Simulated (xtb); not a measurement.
xtb input (GFN2-xTB):

```bash
xtb mol.xyz --gfn 2 --sp --chrg 1 --uhf 2
```
mol.xyz:
```
1

Cl     0.00000000     0.00000000     0.00000000
```

Output:

```
-----------------------------------------------------------
     |                   =====================                   |
     |                           x T B                           |
     |                   =====================                   |
     |                         S. Grimme                         |
     |          Mulliken Center for Theoretical Chemistry        |
     |                    University of Bonn                     |
      -----------------------------------------------------------

   xtb is free software: you can redistribute it and/or modify it under
   the terms of the GNU Lesser General Public License as published by
   the Free Software Foundation, either version 3 of the License, or
   (at your option) any later version.

   xtb is distributed in the hope that it will be useful,
   but WITHOUT ANY WARRANTY; without even the implied warranty of
   MERCHANTABILITY or FITNESS FOR A PARTICULAR PURPOSE.  See the
   GNU Lesser General Public License for more details.

   Cite this work as:
   * C. Bannwarth, E. Caldeweyher, S. Ehlert, A. Hansen, P. Pracht,
     J. Seibert, S. Spicher, S. Grimme, WIREs Comput. Mol. Sci., 2020, 11,
     e01493. DOI: 10.1002/wcms.1493

   for GFN2-xTB:
   * C. Bannwarth, S. Ehlert and S. Grimme., J. Chem. Theory Comput., 2019,
     15, 1652-1671. DOI: 10.1021/acs.jctc.8b01176
   for GFN1-xTB:
   * S. Grimme, C. Bannwarth, P. Shushkov, J. Chem. Theory Comput., 2017,
     13, 1989-2009. DOI: 10.1021/acs.jctc.7b00118
   for GFN0-xTB:
   * P. Pracht, E. Caldeweyher, S. Ehlert, S. Grimme, ChemRxiv, 2019, preprint.
     DOI: 10.26434/chemrxiv.8326202.v1
   for GFN-FF:
   * S. Spicher and S. Grimme, Angew. Chem. Int. Ed., 2020, 59, 15665-15673.
     DOI: 10.1002/anie.202004239

   for ALPB and GBSA implicit solvation:
   * S. Ehlert, M. Stahn, S. Spicher, S. Grimme, J. Chem. Theory Comput.,
     2021, 17, 4250-4261. DOI: 10.1021/acs.jctc.1c00471

   for ddCOSMO and CPCM-X implicit solvation:
   * M. Stahn, S. Ehlert, S. Grimme, J. Phys. Chem. A,
     2023, XX, XXXX-XXXX. DOI: 10.1021/acs.jpca.3c04382

   for DFT-D4:
   * E. Caldeweyher, C. Bannwarth and S. Grimme, J. Chem. Phys., 2017,
     147, 034112. DOI: 10.1063/1.4993215
   * E. Caldeweyher, S. Ehlert, A. Hansen, H. Neugebauer, S. Spicher,
     C. Bannwarth and S. Grimme, J. Chem. Phys., 2019, 150, 154122.
     DOI: 10.1063/1.5090222
   * E. Caldeweyher, J.-M. Mewes, S. Ehlert and S. Grimme, Phys. Chem. Chem. Phys.
     2020, 22, 8499-8512. DOI: 10.1039/D0CP00502A

   for sTDA-xTB:
   * S. Grimme and C. Bannwarth, J. Chem. Phys., 2016, 145, 054103.
     DOI: 10.1063/1.4959605

   in the mass-spec context:
   * V. Asgeirsson, C. Bauer and S. Grimme, Chem. Sci., 2017, 8, 4879.
[...]
  34     -3.8055946  0.572875E-13  0.141E-03   14.46      14.5  T
  35     -3.8055946 -0.888178E-15  0.109E-03   14.46      14.5  T
  36     -3.8055946  0.444089E-15  0.869E-04   14.46      14.5  T
  37     -3.8055946  0.000000E+00  0.669E-04   14.46      14.5  T

   *** convergence criteria satisfied after 37 iterations ***

         #    Occupation            Energy/Eh            Energy/eV
      -------------------------------------------------------------
         1        2.0000           -1.3864833             -37.7281
         2        1.3333           -0.9130238             -24.8446
         3        1.3333           -0.9130238             -24.8446
         4        1.3333           -0.9130238             -24.8446 (HOMO)
         5                         -0.3814686             -10.3803 (LUMO)
         6                         -0.3814686             -10.3803
         7                         -0.3814686             -10.3803
         8                         -0.3814686             -10.3803
         9                         -0.3814686             -10.3803
      -------------------------------------------------------------
                  HL-Gap            0.5315551 Eh           14.4644 eV
             Fermi-level           -0.7804642 Eh          -21.2375 eV

 transition dipole moment (au) for excitation:           3           4
     X       Y       Z
  -0.0000  -0.0000  -0.0000  total (au/Debye):    0.000   0.000
 dE (eV)             :    0.000
 oscillator strength :  0.31224E-45

 SCC (total)                   0 d,  0 h,  0 min,  0.007 sec
 SCC setup                      ...        0 min,  0.000 sec (  1.123%)
 Dispersion                     ...        0 min,  0.000 sec (  0.270%)
 classical contributions        ...        0 min,  0.000 sec (  0.062%)
 integral evaluation            ...        0 min,  0.004 sec ( 61.171%)
 iterations                     ...        0 min,  0.002 sec ( 31.270%)
 molecular gradient             ...        0 min,  0.000 sec (  1.505%)
 printout                       ...        0 min,  0.000 sec (  4.389%)

         :::::::::::::::::::::::::::::::::::::::::::::::::::::
         ::                     SUMMARY                     ::
         :::::::::::::::::::::::::::::::::::::::::::::::::::::
         :: total energy              -3.805594594325 Eh    ::
         :: gradient norm              0.000000000000 Eh/a0 ::
         :: HOMO-LUMO gap             14.464351544095 eV    ::
         ::.................................................::
         :: SCC energy                -3.805594594325 Eh    ::
         :: -> isotropic ES            0.211178504247 Eh    ::
         :: -> anisotropic ES          0.000000000000 Eh    ::
         :: -> anisotropic XC          0.000000000000 Eh    ::
         :: -> dispersion              0.000000000000 Eh    ::
         :: repulsion energy           0.000000000000 Eh    ::
         :: add. restraining           0.000000000000 Eh    ::
Note: The following floating-point exceptions are signalling: IEEE_UNDERFLOW_FLAG IEEE_DENORMAL
normal termination of xtb
         :: total charge               1.000000000000 e     ::
         :::::::::::::::::::::::::::::::::::::::::::::::::::::

           -------------------------------------------------
          |                Property Printout                |
           -------------------------------------------------

    * Orbital Energies and Occupations

         #    Occupation            Energy/Eh            Energy/eV
      -------------------------------------------------------------
         1        2.0000           -1.3864833             -37.7281
         2        1.3333           -0.9130238             -24.8446
         3        1.3333           -0.9130238             -24.8446
         4        1.3333           -0.9130238             -24.8446 (HOMO)
         5                         -0.3814686             -10.3803 (LUMO)
         6                         -0.3814686             -10.3803
         7                         -0.3814686             -10.3803
         8                         -0.3814686             -10.3803
         9                         -0.3814686             -10.3803
      -------------------------------------------------------------
                  HL-Gap            0.5315551 Eh           14.4644 eV
             Fermi-level           -0.7804642 Eh          -21.2375 eV

     #   Z          covCN         q      C6AA      α(0)
     1  17 Cl       0.000     1.000    69.065    12.648

 Mol. C6AA /au·bohr⁶  :         69.065070
 Mol. C8AA /au·bohr⁸  :       2881.640697
 Mol. α(0) /au        :         12.647797

Wiberg/Mayer (AO) data.
largest (>0.10) Wiberg bond orders for each atom

 ---------------------------------------------------------------------------
     #   Z sym  total        # sym  WBO       # sym  WBO       # sym  WBO
 ---------------------------------------------------------------------------
     1  17 Cl   0.000
 ---------------------------------------------------------------------------

molecular dipole:
                 x           y           z       tot (Debye)
 q only:        0.000       0.000       0.000
   full:       -0.000      -0.000       0.000       0.000
molecular quadrupole (traceless):
                xx          xy          yy          xz          yz          zz
 q only:        0.000       0.000       0.000       0.000       0.000       0.000
  q+dip:        0.000       0.000       0.000       0.000       0.000       0.000
   full:        0.000      -0.000      -0.000       0.000      -0.000      -0.000

           -------------------------------------------------
          | TOTAL ENERGY               -3.805594594325 Eh   |
          | GRADIENT NORM               0.000000000000 Eh/α |
          | HOMO-LUMO GAP              14.464351544095 eV   |
           -------------------------------------------------

------------------------------------------------------------------------
------------------------------------------------------------------------
 total:
 SCF:
```
